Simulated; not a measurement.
Kinetic energies: the exact non-interacting value of the Kohn-Sham orbitals and orbital-free approximations, in hartree. Species: Rh4+ [Kr] 4d5; Al10+ [He] 2s1; Ag46+ 1s1; Fr4+ [Hg] 6p3; Li2+ 1s1. Calculated with a radial shooting solver on a logarithmic mesh with Libxc functionals: non-relativistic Kohn-Sham, LDA (Slater exchange, Perdew-Wang correlation), spin-polarised, spherical densities, point nucleus. Every spin shell is full or empty, so the densities are truly spherical. Functionals are evaluated on that one density, not self-consistently.

\begin{tabular}{lrrrrr}
functional & Rh4+ & Al10+ & Ag46+ & Fr4+ & Li2+ \\ \hline
exact & 4676.62 & 176.068 & 1102.43 & 22460.1 & 4.38013 \\
Thomas-Fermi & 4421.3 & 158.56 & 1011.8 & 21454 & 4.0091 \\
TF + vW/9 & 4645.1 & 176.78 & 1134.2 & 22313 & 4.4958 \\
TF + vW/5 & 4824.0 & 191.36 & 1232.2 & 22999 & 4.8851 \\
LC94 & 4680.2 & 176.45 & 1128.5 & 22468 & 4.4742 \\
APBEK & 4683.0 & 176.36 & 1126.8 & 22473 & 4.4676 \\
revAPBEK & 4691.8 & 177.79 & 1136.6 & 22502 & 4.5066 \\
Perdew 92 & 4645.5 & 176.82 & 1134.5 & 22314 & 4.4968 \\
Thakkar & 4652.0 & 176.77 & 1130.6 & 22283 & 4.4830 \\
Pearson & 4632.3 & 168.96 & 1078.0 & 22280 & 4.2741 \\
LKT & 5612.5 & 272.71 & 1794.7 & 25923 & 7.1150 \\
DePristo-Kress & 4673.3 & 175.82 & 1136.6 & 22418 & 4.5024 \\
Ernzerhof & 4659.1 & 181.72 & 1178.1 & 22358 & 4.6661 \\
\end{tabular}

Cost: 5 timed runs behind this needed 0.12 to 0.61 s of wall time each (median 0.17 s), on one thread (processor not recorded).
